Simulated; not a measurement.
Kinetic energies: the exact non-interacting value of the Kohn-Sham orbitals and orbital-free approximations, as 100 (|E| - |E exact|)/|E exact|, negative where the magnitude is too small. Species: Hf4+ [Xe] 4f14; Fr [Rn] 7s1; Rb [Kr] 5s1; Br2+ [Ar] 3d10 4s2 4p3; Tl2+ [Xe] 4f14 5d10 6s1. Method: non-relativistic Kohn-Sham, LDA (Slater exchange, Perdew-Wang correlation), spin-polarised, spherical densities, point nucleus; computed with a radial shooting solver on a logarithmic mesh with Libxc functionals. Every spin shell is full or empty, so the densities are truly spherical. Functionals are evaluated on that one density, not self-consistently.

functional,Hf4+,Fr,Rb,Br2+,Tl2+
exact (hartree),14309.3,22463.6,2933.95,2567.20,18949.9
Thomas-Fermi,-4.83,-4.48,-5.82,-5.95,-4.60
von Weizsacker,-63.29,-65.61,-54.14,-53.22,-64.77
TF + vW,+31.87,+29.91,+40.05,+40.83,+30.63
TF + vW/9,-0.76,-0.66,-0.72,-0.75,-0.68
LC94,-0.04,+0.04,+0.04,+0.01,+0.02
APBEK,-0.01,+0.06,+0.11,+0.08,+0.04
Thakkar,-0.80,-0.79,-0.49,-0.50,-0.79
Pearson,-0.92,-0.80,-1.05,-1.11,-0.84
PG1,+12.88,+12.00,+16.97,+17.39,+12.33
DePristo-Kress,-0.25,-0.19,-0.08,-0.10,-0.20
Ernzerhof,-0.53,-0.46,-0.39,-0.40,-0.48

Run times: 5 timed runs behind this needed 0.25 to 0.44 s of wall time each (median 0.38 s), on one thread (processor not recorded).
